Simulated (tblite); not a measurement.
Compound: isophthaloyl dichloride, C8H4Cl2O2.
Z-matrix (Å and degrees, GFN2-xTB geometry), rows numbered from 1:
```
O 
C   1  1.1884
Cl  2  1.7693  1  119.04
C   2  1.4713  1  126.55  3   179.93
C   4  1.3945  2  123.65  1  -179.78
C   5  1.3842  4  119.94  2   179.83
C   6  1.3822  5  120.30  4     0.02
C   7  1.3992  6  120.28  5     0.04
C   8  1.4723  7  116.84  6   179.95
O   9  1.1896  8  126.19  7    -0.19
Cl  9  1.7646  8  114.45  7   179.81
C   8  1.3888  7  119.53  6    -0.06
H   5  1.0784  4  119.78  2    -0.11
H   6  1.0790  5  119.82  4  -179.94
H   7  1.0795  6  121.10  5  -179.89
H  12  1.0791  4  118.96  2     0.11
```

Method: GFN2-xTB as coded in tblite; computed harmonic values from a numerical Hessian at the method's own geometry, unscaled. The method is semi-empirical: single wavenumbers can be off by several per cent or more. One conformer, not necessarily the lowest.

How many normal modes are there?

16 atoms, non-linear: 3N − 6 = 42.

What is the point group of the computed structure, and how do the modes divide by symmetry?

Cs. The vibrations span 29 a′ + 13 a″.

How many distinct wavenumbers does the calculation give?

42: Cs has no degenerate species.

How many fundamentals are allowed in the infrared by symmetry?

42 of 42: in Cs every mode is allowed. All fundamentals are allowed in the Raman spectrum.

Which of the modes above 1550 cm⁻¹ are stretches that can be named?

C=O 1786, 1792; aromatic C–H 3096, 3104, 3105, 3113; not assigned to one kind of bond 1566, 1574 cm⁻¹.

Give the mode at 3112.8 cm⁻¹ as a wavelength, a frequency, a period and a quantum of energy.

3.213 μm, 93.32 THz, 10.7 fs, 385.9 meV or 37.24 kJ/mol.

How are the modes spread over the spectrum?

6 under 200 cm⁻¹; 9 from 200 to 600 cm⁻¹; 11 from 600 to 1000 cm⁻¹; 8 from 1000 to 1550 cm⁻¹; 4 from 1550 to 2000 cm⁻¹; 4 above 2600 cm⁻¹.

Time and hardware: the GFN2-xTB harmonic vibrations run behind this (16 atoms in its input) took 1.9 s of wall time on one thread of Intel Xeon Platinum 8259CL, with a peak memory of 0.18 GiB. The host was shared with other jobs, which can slow a run.
